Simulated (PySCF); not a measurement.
Ga2(mu-F)2(H)4 (F₂Ga₂H₄), SMILES [F][GaH2].[GaH2][F] (of the two monomers; the molecule is their bridged dimer), neutral, multiplicity 1. Atoms are numbered in the order given.

```xyz
8

Ga     0.0000     0.0000     1.5097
Ga     0.0000     0.0000    -1.5097
F      0.0000    -1.2413     0.0000
H      1.4386     0.0000     2.1032
H     -1.4386     0.0000     2.1032
F      0.0000     1.2413     0.0000
H      1.4386     0.0000    -2.1032
H     -1.4386     0.0000    -2.1032
```

Coordinates come from a B3LYP-D3(BJ)/def2-SVP optimisation. The isomer is the one that the SMILES or the coordinates give; other isomers of the formula were not compared.

Level of theory: B3LYP-D3(BJ)/def2-SVP (PySCF).

Frequencies are harmonic and unscaled.

Give all harmonic wavenumbers and intensities. (The exact figures need the calculation; the answer reports its results.)


| mode | ν (cm⁻¹) | IR (km/mol) | moving atoms (share of kinetic energy) |
|---|---|---|---|
| 1 | 87 | 1.2 | F 67 %, H 18 %, Ga 15 % |
| 2 | 222 | 0.0 | Ga 85 %, F 12 % |
| 3 | 326 | 0.0 | F 75 %, Ga 19 % |
| 4 | 401 | 0.0 | H 100 % |
| 5 | 406 | 37.8 | F 78 %, Ga 19 % |
| 6 | 434 | 0.0 | H 88 %, F 12 % |
| 7 | 456 | 340.2 | F 76 %, Ga 23 % |
| 8 | 480 | 0.0 | H 95 % |
| 9 | 482 | 0.0 | F 86 %, Ga 13 % |
| 10 | 541 | 126.7 | H 82 %, F 12 % |
| 11 | 677 | 0.0 | H 89 %, F 10 % |
| 12 | 696 | 242.9 | H 95 % |
| 13 | 718 | 217.7 | H 96 % |
| 14 | 736 | 0.0 | H 97 % |
| 15 | 2009 | 92.8 | H 100 % |
| 16 | 2014 | 0.0 | H 100 % |
| 17 | 2026 | 0.0 | H 98 % |
| 18 | 2029 | 401.0 | H 98 % |
